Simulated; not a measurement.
Reactions of `CC(C)N[Si](Cl)(Cl)Cl`.

Program: an electronic-structure code. Geometries: PBE0-D4/def2-TZVP. ΔE: electronic, gas phase. CBS: MP2 limit from def2 TZ/QZ plus the TZ coupled-cluster correction, frozen cores. This one scheme is used for every species. DFT in def2-TZVPP. Elements past krypton have def2 core potentials. For Zr outer-core shells are correlated without core-valence functions, which leaves a few kJ/mol of doubt a bond. Each species was taken in one conformer, which may not be the lowest.

```
                                                                                                  reaction  ωB97M-V (kJ/mol)  CCSD(T)/CBS(def2) (kJ/mol)
                               `CC(C)N[Si](Cl)(Cl)Cl` + `S[SiH2]Cl` → `Cl[SiH2]S[Si](Cl)(Cl)Cl` + `CC(C)N`                17                          14
                                             `CC(C)N[Si](Cl)(Cl)Cl` + `BN` → `BNC(C)C` + `N[Si](Cl)(Cl)Cl`                 0                          -2
                                         `CC(C)N[Si](Cl)(Cl)Cl` + `C=CS` → `C=CS[Si](Cl)(Cl)Cl` + `CC(C)N`                25                          22
`CC(C)N[Si](Cl)(Cl)Cl` + `[NH2][Zr]([Cl])([Cl])[Cl]` → `CC(C)[NH][Zr]([Cl])([Cl])[Cl]` + `N[Si](Cl)(Cl)Cl`                -4                          -9
                                 `CC(C)N[Si](Cl)(Cl)Cl` + `C=COCCCC` → `C=CO[Si](Cl)(Cl)Cl` + `CCCCNC(C)C`               -14                         -16
```

Largest T1 diagnostic: 0.015, for `[NH2][Zr]([Cl])([Cl])[Cl]`.

Wall-clock times of runs on species here (6 to 25 atoms): PBE0-D4/def2-TZVPP single point (14 runs), 0.65 to 17 s each on 2 to 4 threads, plus one NVIDIA H100 GPU for 7 of the runs; PBE0-D4/def2-TZVP vibrational analysis (9 runs), 9 s to 5.7 min each on 2 to 4 threads, plus one NVIDIA H100 GPU for 2 of the runs. They ran on various AMD EPYC, Arm Neoverse and Intel Xeon processors (where recorded). Some hosts and some GPUs were shared, so the times are rough. The program was a development build.
